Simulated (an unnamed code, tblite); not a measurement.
1-ethyl-3-methylimidazolium salts: gap (eV) at several levels, gas phase, relaxed structures; the unnamed code, xTB through tblite. Core potentials for I, Sb in the def2 sets, no spin–orbit coupling. A dash marks a value that wasn't run or was left out as unsound. The structures are stationary points that may keep the symmetry of their start.

```
                                                          species    state            geometry  GFN1-xTB  GFN2-xTB  PBE-D4/def2-SVP  PBE-D4/def2-TZVP  PBE0-D4/def2-TZVP
                    1-ethyl-3-methylimidazolium iodide (C6H11IN2)  singlet     PBE-D4/def2-SVP      1.53      1.71             2.61              2.71               4.47
                  1-ethyl-3-methylimidazolium bromide (C6H11BrN2)  singlet  r2SCAN-D4/def2-SVP      1.61      1.91             3.02              3.15               5.04
       1-ethyl-3-methylimidazolium tetrafluoroborate (C6H11BF4N2)  singlet     PBE-D4/def2-SVP      3.37      3.68             4.57              4.89               7.26
                1-ethyl-3-methylimidazolium dicyanamide (C8H11N5)  singlet     PBE-D4/def2-SVP      0.77      1.02             2.34              2.50               4.59
     1-ethyl-3-methylimidazolium hexafluorophosphate (C6H11F6N2P)  singlet  r2SCAN-D4/def2-SVP      4.44      4.45             4.81              5.07               7.23
       1-ethyl-3-methylimidazolium trifluoroacetate (C8H11F3N2O2)  singlet    PBE0-D4/def2-SVP      2.80      2.68             2.89              3.16               5.85
   1-ethyl-3-methylimidazolium hexafluoroantimonate (C6H11F6N2Sb)  singlet     PBE-D4/def2-SVP      2.68      4.70             4.76              4.54               6.58
                1-ethyl-3-methylimidazolium mesylate (C7H14N2O3S)  singlet     PBE-D4/def2-SVP      3.32      2.58             2.78              3.05               5.59
        1-ethyl-3-methylimidazolium bistriflimide (C8H11F6N3O4S2)  singlet  r2SCAN-D4/def2-SVP      3.45      3.49             4.05              4.21               6.69
1-ethyl-3-methylimidazolium tris(triflyl)methide (C10H11F9N2O6S3)  singlet  r2SCAN-D4/def2-SVP      2.98      3.11             3.31              3.47               5.85
```

Estimate the column for r2SCAN-D4/def2-TZVP.

1-ethyl-3-methylimidazolium iodide (C6H11IN2) 3.05; 1-ethyl-3-methylimidazolium bromide (C6H11BrN2) 3.53; 1-ethyl-3-methylimidazolium tetrafluoroborate (C6H11BF4N2) 5.46; 1-ethyl-3-methylimidazolium dicyanamide (C8H11N5) 2.89; 1-ethyl-3-methylimidazolium hexafluorophosphate (C6H11F6N2P) 5.50; 1-ethyl-3-methylimidazolium trifluoroacetate (C8H11F3N2O2) 3.70; 1-ethyl-3-methylimidazolium hexafluoroantimonate (C6H11F6N2Sb) 4.93; 1-ethyl-3-methylimidazolium mesylate (C7H14N2O3S) 3.54; 1-ethyl-3-methylimidazolium bistriflimide (C8H11F6N3O4S2) 4.72.

Over the 9 species that have every level, the mean is 2.66 at GFN1-xTB, 2.91 at GFN2-xTB, 3.54 at PBE-D4/def2-SVP, 3.70 at PBE-D4/def2-TZVP, 4.15 at r2SCAN-D4/def2-TZVP, 5.92 at PBE0-D4/def2-TZVP. Orbital gaps grow with the share of exact exchange and aren't one observable across functionals.

Run times: 170 timed runs behind this (inputs of 20 to 41 atoms), on 1 to 4 threads of various AMD EPYC, Arm Neoverse and Intel Xeon processors, plus one NVIDIA H100 GPU for 20 of the runs. Among them: PBE-D4/def2-TZVP single point in the unnamed code (23 runs, 20 to 41 atoms), 4.4 to 67 s each on 2 to 4 threads, plus one NVIDIA H100 GPU for 5 of the runs; PBE0-D4/def2-TZVP single point in the unnamed code (23 runs, 20 to 41 atoms), 7 s to 2.1 min each on 2 to 4 threads, plus one NVIDIA H100 GPU for 5 of the runs; PBE0-D4/def2-SVP relaxation in the unnamed code (26 atoms), 9.9 min on 4 threads. Each time covers all that its run computed. The hosts and some GPUs were shared with other jobs. The unnamed code was a development build.
